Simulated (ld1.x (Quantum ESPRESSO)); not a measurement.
Logarithmic derivatives: Fe (Z = 26), TM

iron (Fe), norm-conserving Troullier–Martins (Kleinman–Bylander form), made with ld1.x (Quantum ESPRESSO) 7.5 (LDA (PZ), scalar-relativistic). Core [Ar], reference 3d5 4s0 4p0 (charge +3). Waves: 4s (bound, empty): rc 1.70 bohr; 4p (bound, empty): rc 1.80 bohr; 3d (bound): rc 0.85 bohr. Local part: all-electron potential smoothed inside 1.70 bohr (lloc = -1). Core correction: Bessel-smoothed model core inside 0.70 bohr.

The phase is arctan(r·u′/u) with u = r·R(r), unwrapped; energies in Ry, scanned from -5 to 5 Ry. A pole is an energy at which the radial function vanishes at the test radius. The pseudo phase is shifted by a multiple of π to meet the all-electron one at the reference energy, and phase errors are pseudo minus all-electron; the curves can meet again beyond the range given. Levels narrower than the energy grid can be missing from the lists of poles.

For each channel, where are the poles, and over which energies does the pseudopotential scatter like the atom?

| channel | radius (bohr) | reference energy (Ry) | poles, all-electron | poles, pseudo | unbroken range about the reference energy with phases within 0.05 rad | phase error 1 Ry above the reference energy (rad) |
| --- | --- | --- | --- | --- | --- | --- |
| s | 1.96 | -2.30 | 2.56 | -1.99, 3.21 | below -2.1 | -3.026 |
| p | 1.96 | -1.77 | 3.87 | 0.57 | below -1.2 | -0.164 |
| d | 1.96 | -3.20 | -2.85 | -2.85 | below -0.4 | +0.006 |

Note: ghost state, extra bound levels that the all-electron valence spectrum of the same l lacks: s at -26.9 eV. A true bound ghost makes a file unfit for plane-wave use.

Phases in the s channel:

| E (Ry) | all-electron | pseudo |
| --- | --- | --- |
| -5.00 | 1.197 | 1.172 |
| -4.74 | 1.171 | 1.145 |
| -4.48 | 1.141 | 1.113 |
| -4.22 | 1.103 | 1.075 |
| -3.96 | 1.058 | 1.027 |
| -3.70 | 1.000 | 0.969 |
| -3.44 | 0.925 | 0.894 |
| -3.18 | 0.827 | 0.796 |
| -2.92 | 0.693 | 0.666 |
| -2.66 | 0.508 | 0.491 |
| -2.40 | 0.257 | 0.255 |
| -2.14 | -0.053 | -0.076 |
| -1.88 | -0.378 | -3.293 |
| -1.62 | -0.657 | -3.658 |
| -1.36 | -0.870 | -3.892 |
| -1.10 | -1.024 | -4.064 |
| -0.84 | -1.137 | -4.191 |
| -0.58 | -1.221 | -4.287 |
| -0.32 | -1.286 | -4.361 |
| -0.06 | -1.337 | -4.419 |
| 0.20 | -1.379 | -4.466 |
| 0.46 | -1.413 | -4.505 |
| 0.72 | -1.442 | -4.538 |
| 0.98 | -1.467 | -4.566 |
| 1.24 | -1.489 | -4.590 |
| 1.50 | -1.509 | -4.612 |
| 1.76 | -1.526 | -4.631 |
| 2.02 | -1.542 | -4.648 |
| 2.28 | -1.556 | -4.664 |
| 2.54 | -1.570 | -4.679 |
| 2.80 | -1.583 | -4.692 |
| 3.06 | -1.595 | -4.705 |
| 3.32 | -1.607 | -4.718 |
| 3.58 | -1.618 | -4.729 |
| 3.84 | -1.629 | -4.741 |
| 4.10 | -1.640 | -4.753 |
| 4.36 | -1.651 | -4.764 |
| 4.62 | -1.663 | -4.776 |
| 4.88 | -1.674 | -4.788 |

Timing: the run behind this needed 3.8 s (wall time) on one thread (processor not recorded).
